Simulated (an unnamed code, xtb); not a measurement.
One start, two levels: [disiloxane]+ (intended: bonds 6 H–Si, 2 O–Si), all coordinates scaled by 1.25.

```xyz
9

Si     0.3012     1.4338    -1.3624
O      0.0292    -0.2273    -0.2357
Si    -0.2988    -1.4504     1.3452
H      0.5594     0.8063    -3.0572
H     -1.2072     2.4534    -1.2185
H      1.7654     2.3102    -0.7125
H      1.0421    -1.1672     2.5521
H     -0.2605    -3.1351     0.6430
H     -1.9306    -1.0239     2.0460
```
Charge +1, spin multiplicity 2.

With GFN2-xTB as run in xtb 6.7.1 the first stationary point (saddle of order 2, 104i, 33i cm⁻¹ (smaller imaginary values count as noise); D3h, probably held by the symmetry of the start) lies 140.4 kcal/mol below the start; after following the imaginary mode down by a further 0.07 kcal/mol, the intended bonds are there; point group C2v.

Problem. What does PBE0/def2-TZVP, unrestricted in the unnamed code give from the same start?

Solution. The same connectivity: the first stationary point (first-order saddle, 67i cm⁻¹; Cs, probably held by the symmetry of the start) lies 133.5 kcal/mol below the start; after following the imaginary mode down by a further 0.45 kcal/mol, the intended bonds are there; point group C2.
Bond lengths (Å): Si1–O2 1.664, Si1–H4 1.475, Si1–H5 1.477, Si1–H6 1.525, O2–Si3 1.664, Si3–H7 1.477, Si3–H8 1.475, Si3–H9 1.525; angles (°): O2–Si1–H4 110.7, O2–Si1–H5 108.4, O2–Si1–H6 95.5, H4–Si1–H5 118.7, H4–Si1–H6 111.2, H5–Si1–H6 109.8, Si1–O2–Si3 163.5, O2–Si3–H7 108.4, O2–Si3–H8 110.7, O2–Si3–H9 95.5, H7–Si3–H8 118.7, H7–Si3–H9 109.8, H8–Si3–H9 111.2. GFN2-xTB: This xTB method has no spin polarisation; the multiplicity only sets the occupations.
PBE0: Another start of this set ends 4.78 kcal/mol lower at this level (bonds 2 H–O, 4 H–Si, 1 O–Si, 1 Si–Si; C1).
PBE0: <S²> = 0.76. Bonds are judged by distance (1.2 times the sum of covalent radii, 1.32 for bridging hydrogen, 1.5 where pieces are held stiffly; atoms across a flat four-ring of two O, N, S or halogen bridges, and doubly bridged s-block atoms, are not joined).
